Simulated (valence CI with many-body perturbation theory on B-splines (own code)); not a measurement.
Results of a calculation; reference values are marked as such.
## Pa LXXXV in three bases

Method: valence CI with perturbative core correlation (CI+MBPT): five valence electrons over a frozen Dirac-Fock core [He], a basis of 9 s, 9 p, 8 d, 6 f, 3 g, 1 h functions for each j, with the one-electron correlation potential Σ1 (screened to all orders), the two-electron term Σ2, the three-electron term Σ3, Breit, model QED; selected single and double excitations, second order for the rest, scaled by the run's own slope (own B-spline code, finite nucleus).

The last digits are not significant, and no measured levels were compared; by estimate large intervals hold to a few tenths of a per cent, small ones and those within an open d or f shell to about a per cent. Among the levels kept, up to 2700 cm⁻¹ of a level comes from second order outside the variational space, and about a tenth of that is noise between levels of different J, which matters for small intervals.

The reference run has the lowest level (2s^2 2p1/2^2 2p3/2) J=3/2 and an ionisation energy of 25969.8 eV. Its largest variational space holds 20000 state functions.

Levels are named by their leading jj configuration (3d3/2^4 stands for four electrons in 3d with j = 3/2), which in mixed levels can hold well under half, so a name can repeat and another be missing. Letters in brackets count levels of one name in rising energy.

Changed runs:
A. basis 6 s, 6 p, 5 d, 3 f, 1 g
B. basis 5 s, 5 p, 4 d, 2 f

Excitation energies of the reference run in × 10³ cm⁻¹, and shifts in cm⁻¹:

| Level | Reference | A | B |
| --- | --- | --- | --- |
| (2s^2 2p1/2 2p3/2^2) J=3/2 | 30129 | +417 | +60 |
| (2s^2 2p1/2 2p3/2^2) J=5/2 | 30300 | +671 | +624 |
| (2s^2 2p1/2 2p3/2^2) J=1/2 | 30917 | +387 | +361 |
| (2s 2p1/2^2 2p3/2^2) J=5/2 | 34082 | +116 | -631 |
| (2s 2p1/2^2 2p3/2^2) J=1/2 | 35243 | -95 | -645 |
| (2s 2p1/2^2 2p3/2^2) J=3/2 | 35254 | +167 | -213 |
| (2s^2 2p3/2^3) J=3/2 | 61158 | +712 | +396 |
| (2s 2p1/2 2p3/2^3) J=3/2 [a] | 64546 | +213 | -750 |
| (2s 2p1/2 2p3/2^3) J=5/2 | 64898 | +671 | +28 |
| (2s 2p1/2 2p3/2^3) J=1/2 | 65687 | +487 | -132 |
| (2s 2p1/2 2p3/2^3) J=3/2 [b] | 65719 | +600 | +174 |
| (2p1/2^2 2p3/2^3) J=3/2 | 70080 | -154 | -1067 |
| Ionisation energy (eV) | 25969.8 | +0.018 | -0.073 |

Time and hardware: 3 timed runs behind this needed 24 to 44 s of wall time each, on one thread of Arm Neoverse N1. The hosts were shared with other jobs, which can slow a run.
